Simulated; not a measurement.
C₁₀H₁₃Rh⁺, that is RhCp(isoprene) with one electron fewer. Charge 1, multiplicity 2. Geometry PBE-D4/def2-SVP, that of the neutral singlet; atoms count from 1.

Cartesian coordinates in Å:
```
Rh -0.3692 -0.1606 -0.1688
C -1.1087 1.9691 -0.2835
C -2.2109 1.0742 -0.0021
C -2.3567 0.1828 -1.1097
C -1.3239 0.5095 -2.0701
C -0.5828 1.6339 -1.5719
H -0.7640 2.7826 0.3664
H -2.8343 1.0893 0.8999
H -3.1129 -0.6037 -1.2150
H -1.1713 0.0149 -3.0374
H 0.2494 2.1340 -2.0815
C 0.1720 -0.7030 1.8194
C 1.3523 -0.5528 0.9986
C 2.4470 0.4393 1.2849
C 1.3576 -1.3655 -0.1974
C 0.2058 -2.1986 -0.4261
H 0.0181 0.0491 2.6120
H 2.9364 0.7914 0.3544
H 2.0537 1.3199 1.8304
H 3.2297 -0.0228 1.9260
H 2.1487 -1.2190 -0.9523
H 0.0859 -2.6337 -1.4319
H -0.2179 -1.7040 2.0716
H -0.2038 -2.8262 0.3842
```

In the def2 sets Rh takes a core potential; there is no spin–orbit coupling. Single mean-field runs in def2-TZVP are fitted with def2-universal-jkfit.

(1) Estimate the Mulliken populations from the PBE0/def2-TZVP orbitals of the program.

(2) Where does the spin sit?

(3) And the Mayer bond orders between heavy atoms (over 0.3)?

## Answers

(1) 
```csv
atom,charge (e),spin (α − β),d electrons
Rh1,0.31,0.41,7.61
C2,-0.13,0.07,–
C3,-0.12,0.04,–
C4,-0.10,0.16,–
C5,-0.14,-0.02,–
C6,-0.08,0.13,–
H7,0.19,0.00,–
H8,0.19,0.00,–
H9,0.19,-0.01,–
H10,0.19,0.00,–
H11,0.19,-0.01,–
C12,-0.27,0.06,–
C13,0.09,0.03,–
C14,-0.44,0.00,–
C15,-0.15,0.01,–
C16,-0.27,0.09,–
H17,0.18,0.00,–
H18,0.15,0.00,–
H19,0.15,0.00,–
H20,0.19,0.01,–
H21,0.18,0.00,–
H22,0.18,0.00,–
H23,0.18,0.02,–
H24,0.18,0.02,–
```
Mulliken values depend strongly on the basis.

(2) Summed by element: Rh 0.41, C 0.56, H 0.03, of 1 unpaired in all. Largest on single atoms: Rh1 0.41, C4 0.16, C6 0.13.

(3) Rh1–C2 0.40 (2.26 Å); Rh1–C3 0.42 (2.22 Å); Rh1–C4 0.42 (2.23 Å); Rh1–C5 0.39 (2.23 Å); Rh1–C6 0.46 (2.29 Å); Rh1–C12 0.66 (2.13 Å); Rh1–C13 0.42 (2.12 Å); Rh1–C15 0.47 (2.11 Å); Rh1–C16 0.65 (2.13 Å); C2–C3 1.22 (1.45 Å); C2–C6 1.18 (1.43 Å); C3–C4 1.20 (1.43 Å); C4–C5 1.21 (1.45 Å); C5–C6 1.20 (1.44 Å); C12–C13 1.21 (1.45 Å); C13–C14 1.01 (1.50 Å); C13–C15 1.14 (1.45 Å); C15–C16 1.30 (1.44 Å).
